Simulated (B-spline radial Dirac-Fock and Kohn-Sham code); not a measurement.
Level of theory: relativistic Hartree-Fock (Dirac-Fock) wave functions, averaged over the configuration; a B-spline atomic structure program.

Q: This computed X-ray form factor belongs to an atom or ion in its tabulated ground configuration. Which?

```tsv
sin θ/λ (Å⁻¹)	f₀
0.14	13.267
0.17	12.949
0.2	12.592
0.63	7.603
1.35	3.860
1.98	2.100
2.4	1.600
2.9	1.317
3.51	1.125
```

A: Sc⁷⁺, with 14 electrons in [Ne] 3s2 3p2. f₀ tends to the number of electrons as s goes to zero, which the first rows give only roughly, and the rate of fall reflects the nuclear charge, 21.

Q: This computed X-ray form factor belongs to an atom or ion in its tabulated ground configuration. Which?

| sin θ/λ (Å⁻¹) | f₀ |
| --- | --- |
| 0.05 | 94.280 |
| 0.25 | 76.483 |
| 0.3 | 72.072 |
| 0.6 | 52.420 |
| 1 | 37.430 |
| 1.6 | 24.443 |
| 1.8 | 21.412 |
| 3 | 12.876 |
| 5 | 6.946 |

A: Cm, with 96 electrons in [Rn] 5f7 6d1 7s2. f₀ tends to the number of electrons as s goes to zero, which the first rows give only roughly, and the rate of fall reflects the nuclear charge, 96.
